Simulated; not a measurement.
The numbers below are computed, except where a source is named.
All-electron atom: the berkelium ion Bk24+ in [Xe] 4f14 5d5.

Level of theory: scalar-relativistic Kohn-Sham, r2SCAN, spin-polarised, spherical densities, finite nucleus; open shells are filled with parallel spins first (spin-orbit coupling, left out, can overturn this in heavy ions); meta-GGA in the generalised Kohn-Sham scheme; Fermi nuclear charge, rms radius 5.82 fm (estimated from 0.836 A^(1/3) + 0.57 fm) (a radial shooting solver on a logarithmic mesh with Libxc functionals).

Energy parts (eV):
total: -866375.50
kinetic: 1043163.45
electron-nucleus: -2170989.58
Hartree: 274966.59
exchange-correlation: -13515.95

Orbitals (lengths in bohr, moments of r in powers of bohr; r(max) is where P^2 peaks):
orbital,occ.,eigenvalue (eV),<r^4>,<r>,r(max)
1s down,1,-132802.6,1.472e-07,0.01260,0.007358
1s up,1,-132802.5,1.472e-07,0.01260,0.007358
2s up,1,-25872.84,0.00001960,0.05283,0.04442
2s down,1,-25870.49,0.00001959,0.05283,0.04442
2p up,3,-21189.31,0.00001888,0.04999,0.03857
2p down,3,-21187.29,0.00001888,0.04999,0.03856
3s up,1,-7098.541,0.0006866,0.1363,0.1261
3s down,1,-7098.045,0.0006863,0.1363,0.1261
3p up,3,-5810.047,0.0008544,0.1418,0.1302
3p down,3,-5809.393,0.0008538,0.1418,0.1302
3d up,5,-4779.419,0.0006651,0.1294,0.1068
3d down,5,-4777.884,0.0006650,0.1294,0.1068
4s up,1,-2297.639,0.01331,0.2928,0.2796
4s down,1,-2295.906,0.01332,0.2929,0.2798
4p up,3,-1874.258,0.01882,0.3169,0.3010
4p down,3,-1872.897,0.01880,0.3170,0.3011
4d up,5,-1478.517,0.02300,0.3271,0.3032
4d down,5,-1476.698,0.02289,0.3270,0.3034
4f up,7,-1073.001,0.02333,0.3170,0.2604
4f down,7,-1070.896,0.02305,0.3165,0.2605
5s up,1,-941.9611,0.1948,0.5827,0.5664
5s down,1,-933.1812,0.1923,0.5801,0.5640
5p up,3,-798.4716,0.2878,0.6411,0.6232
5p down,3,-788.1235,0.2853,0.6389,0.6209
5d up,5,-650.5859,0.4220,0.7004,0.6772
5d down,0,-639.3537,0.4203,0.6986,0.6745

The highest occupied level is 5d up at -650.59 eV. Spin moment in Bohr magnetons: 5. For comparison, the ionisation energy in NIST's Atomic Spectra Database is 652 eV (theoretical). In exact Kohn-Sham theory the highest level is minus the ionisation energy, but local and semilocal functionals leave it too shallow, through self-interaction and a potential that decays too fast; potentials with the right tail come closer. The spin density at the nucleus is -189.9 e/bohr^3 (1s -3.1, 2s -76.0, 3s 25.3, 4s 111.2, 5s -247.2). Summed over all electrons, <r^2> = 10.39 bohr^2, which gives a Langevin (diamagnetic) susceptibility term of -8.23 x 10^-6 cm^3/mol. The density falls to 0.001 e/bohr^3 at r = 1.61 bohr.

Run time: the run behind this took 0.23 s of wall time on one thread (processor not recorded).
